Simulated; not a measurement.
One change: `C[B](C)[GeH3]` becomes `C[B]([GeH3])[AlH][F]`.

PBE0-D4/def2-TZVP geometries, multiplicity 1. Each molecule was computed in one conformer, which needn't be the lowest.

Scalar relativity is left out up to krypton.

```tsv
property	`C[B](C)[GeH3]`
size of the dipole moment (PBE/def2-TZVPP) / D	1.59
HOMO–LUMO gap (B3LYP/def2-TZVPP) / eV	5.92
HOMO–LUMO gap (PBE/def2-TZVPP) / eV	4.17
HOMO energy (B3LYP/def2-TZVPP) / eV	-7.36
LUMO energy (B3LYP/def2-TZVPP) / eV	-1.44
size of the dipole moment (B3LYP/def2-TZVPP) / D	1.59
```

Problem. Give the same properties after the change, and the shifts. (An estimate is asked.)

Solution. The calculation gave: 
```tsv
property	`C[B]([GeH3])[AlH][F]`	shift
size of the dipole moment (PBE/def2-TZVPP) / D	2.43	0.84
HOMO–LUMO gap (B3LYP/def2-TZVPP) / eV	4.31	-1.61
HOMO–LUMO gap (PBE/def2-TZVPP) / eV	2.60	-1.57
HOMO energy (B3LYP/def2-TZVPP) / eV	-6.86	0.50
LUMO energy (B3LYP/def2-TZVPP) / eV	-2.55	-1.11
size of the dipole moment (B3LYP/def2-TZVPP) / D	2.44	0.85
```

With PBE0 the HOMO rises by 0.50 eV and the LUMO falls by 1.16 eV, so the gap narrows by about 1.66 eV. PBE moves the HOMO by 0.45 eV and ωB97M-V by 0.59 eV. Dipoles are sizes alone; their direction can turn.

B3LYP here is the variant with VWN-RPA as its local correlation; programs differ in this.

Positive LUMOs are unbound, so they and the gaps depend on the basis.

Wall times of runs on species here (12 to 13 atoms): PBE0-D4/def2-TZVPP single point (2 runs), 2.6 to 6 s each; B97M-V/def2-TZVPP single point (2 runs), 5.5 to 15 s each; PBE0-D4/def2-TZVP relaxation (2 runs), 18 to 54 s each; PBE0-D4/def2-TZVP vibrational analysis (2 runs), 2.8 to 4.2 min each. They ran on 4 threads of Arm Neoverse V1 (where recorded). Some hosts were shared, and the program was a development build.
